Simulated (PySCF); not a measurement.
Electrostatic solvation of a mixed set.

Computed with PySCF at PBE0/pcSseg-1, non-relativistic, each on one gas-phase PBE0-D3(BJ)/def2-SVP geometry that isn't relaxed in the solvent. The solvent is an IEF-PCM continuum (Bondi radii, 1.10 Å for H, scaled by 1.2). The model holds no explicit solvent molecules, cavitation or dispersion.

Task: Order them by E(solvent) − E(gas) in dichloromethane (ε = 8.93), most negative first (kcal/mol).
A. `[F:1][CH:2]1[CH2:3][CH2:4][CH2:5][CH2:6][CH2:7]1` with F1–C2–C3–C4 66°, C2–C3–C4–C5 54°, C3–C4–C5–C6 -55°, C4–C5–C6–C7 55°
B. `[N:1]#[C:2][C@:3]1([CH:4]([F:5])[F:6])[CH2:7][O:8][SiH2:9][CH2:10]1` with C2–C3–C4–F5 -65°, C2–C3–C7–O8 -78°, C3–C7–O8–Si9 -27°, C7–O8–Si9–C10 5°, O8–Si9–C10–C3 18°
C. `[N:1]#[C:2][Si@@H:3]1[CH2:4][C@@H:5]([F:6])[O:7][CH2:8][C@H:9]1[F:10]` with C2–Si3–C4–C5 -159°, Si3–C4–C5–F6 -68°, C4–C5–O7–C8 -70°, C5–O7–C8–C9 72°
D. `[N:1]#[C:2][Si@@H:3]1[CH2:4][C@H:5]([F:6])[O:7][CH2:8][C@@H:9]1[F:10]` with C2–Si3–C4–C5 -75°, Si3–C4–C5–F6 72°, C4–C5–O7–C8 69°, C5–O7–C8–C9 -74°
E. `[CH2:1]=[CH:2][CH2:3][C:4]([F:5])([F:6])[F:7]` with C1–C2–C3–C4 128°

Result: D (-8.2), C (-7.4), B (-7.0), E (-2.8), A (-2.1).

```tsv
SMILES	charge	ΔE (kcal/mol)	polarisation term (kcal/mol)	HOMO shift (eV)	dipole gas (D)	dipole solvent (D)	atoms
N#C[Si@@H]1C[C@H](F)OC[C@@H]1F	0	-8.2	-9.7	+0.26	5.13	6.52	17
N#C[Si@@H]1C[C@@H](F)OC[C@H]1F	0	-7.4	-8.5	+0.28	3.20	3.94	17
N#C[C@]1(C(F)F)CO[SiH2]C1	0	-7.0	-8.1	+0.19	3.60	4.57	17
C=CCC(F)(F)F	0	-2.8	-3.1	+0.19	2.17	2.47	12
FC1CCCCC1	0	-2.1	-2.4	+0.11	1.71	2.18	18
```

The polarisation term is half the interaction of the solute with the induced surface charges.

Run times: 10 timed runs behind this (PBE0/pcSseg-1 NMR shielding; inputs of 12 to 18 atoms) took 11 to 87 s of wall time each (median 32 s), on one thread of various Arm Neoverse and Intel Xeon processors (where recorded). Some hosts were shared with other jobs.
